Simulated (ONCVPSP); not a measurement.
How hard is this Lr (Z = 103) ONCV potential?

* Element: lawrencium (Lr)
* Generator: ONCVPSP 4.0.1
* Type: optimised norm-conserving Vanderbilt (ONCV)
* Functional: PBE
* Relativity: scalar-relativistic
* Frozen core: [Xe] 4f14 5d10 5f14
* Valence charge: 11
* Reference configuration: 6s2 6p6 6d1 7s1.75 7p0.25
* Partial waves: 6s+7s: rc 1.55 bohr, ncon 3, nbas 7, qcut 5.9 1/bohr, 2 projectors; 6p+7p: rc 2.50 bohr, ncon 4, nbas 7, qcut 6.5 1/bohr, 2 projectors; 6d: rc 4.00 bohr, ncon 3, nbas 7, qcut 4.7 1/bohr, 2 projectors, debl 3.2 Ha
* Local potential: polynomial inside 1.45 bohr (lpopt 5, dvloc0 3 Ha)
* Core correction: Teter function, fcfact 2.25, rcfact 1.4

Problem. For each optimised wave give the share of its norm inside rc, the residual kinetic energy above qcut (Ha) and the cutoffs (Ha) for errors of 10, 1, 0.1 and 0.01 mHa per electron.

Solution.

```tsv
wave	norm inside rc	residual KE	10 mHa	1 mHa	0.1 mHa	0.01 mHa
6s	0.852	5.2e-04	12.9	16.4	56.2	not reached
7s	0.039	1.8e-04	10.2	14.7	19.8	47.5
6p	0.954	2.5e-08	5.9	7.6	9.1	13.1
7p	0.032	6.3e-09	3.5	5.5	7.3	13.3
6d	0.749	5.2e-10	4.1	5.6	6.8	8.0
d projector 2	0.203	1.3e-06	6.8	8.4	9.4	10.6
```

The occupied waves need 16 Ha and 56 Ha for 1 and 0.1 mHa. 1 of 4 tests not solved or not reliable.

Cost: the ONCVPSP run behind this needed 12 s on one thread (processor not recorded).
